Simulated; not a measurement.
Calculated with an electronic-structure code (gas phase, PBE0-D4/def2-TZVP geometries, no zero-point term in ΔE). CBS: MP2 limit from def2 TZ/QZ plus the TZ coupled-cluster correction, frozen cores. Functionals use def2-TZVPP. B3LYP here is the variant with VWN-RPA as its local correlation; programs differ in this. HSE06 is defined as in plane-wave codes. def2 core potentials past Kr. For Sn outer-core shells are correlated without core-valence functions, which leaves a few kJ/mol of doubt a bond. One conformer a species, not always the lowest.

Reaction (redistribution): `[CH3][Sn]([F])([F])[SH]` + `[F][Al]([F])[SH]` → `[F][Sn]([F])([SH])[SH]` + `[CH3][Al]([F])[F]`

**Question.** Is it downhill or uphill in electronic energy at CCSD(T)/CBS, and by how much? (Estimate.)

**Answer.** The program gave: Uphill: ΔE = +0.46 eV.

**Question.** What do these levels give: r2SCAN-D4, B2PLYP, PBE-QIDH, PBE, PBE0, B3LYP, HSE06, BHLYP, HF/def2-SVP, MP2/def2-QZVPP, SCS-MP2/def2-QZVPP, MP2/CBS(def2)? (An estimate is asked.)

**Answer.** The calculation gave: r2SCAN-D4 0.42, B2PLYP 0.43, PBE-QIDH 0.46, PBE 0.37, PBE0 0.41, B3LYP 0.39, HSE06 0.41, BHLYP 0.43, HF/def2-SVP 0.46, MP2/def2-QZVPP 0.47, SCS-MP2/def2-QZVPP 0.47, MP2/CBS(def2) 0.46 eV.

**Question.** What do rigid-rotor, harmonic-oscillator terms from PBE0-D4/def2-TZVP frequencies (298.15 K, 1 bar) make of the CCSD(T)/CBS value? (Estimate.)

**Answer.** The program gave: ΔZPE = -0.02 eV, ΔH = +0.44 eV, ΔS = 6 J/(mol·K), ΔG = +0.42 eV. Modes under 50 cm⁻¹ make the entropy rough.

Largest T1 diagnostic among the species: 0.014.

At CCSD(T), def2-SVP lies −0.05 eV from the extrapolated value and def2-TZVPP +0.03 eV. From BLYP to BHLYP (50 % exact exchange), in def2-TZVPP and without D4, ΔE moves by +0.07 eV. Leaving LDA and LC-ωPBE aside and taking each functional with its dispersion term where it has one, the values, not all of them listed here, spread over 0.11 eV, from BLYP-D4 to PBE-QIDH.

Wall times of runs on species here (5 to 9 atoms): BLYP-D4/def2-TZVPP single point (4 runs), 0.75 to 2.2 s each; PBE0-D4/def2-TZVPP single point (4 runs), 1.1 to 3.4 s each; r2SCAN-D4/def2-TZVPP single point (4 runs), 1.8 to 5.5 s each; MP2/def2-QZVPP single point (4 runs), 5.5 to 19 s each; CCSD(T)/def2-TZVPP single point (4 runs), 12 s to 4.2 min each; PBE0-D4/def2-TZVP vibrational analysis (4 runs), 26 s to 2.4 min each. They ran on 2 to 4 threads (processor not recorded). The program was a development build.
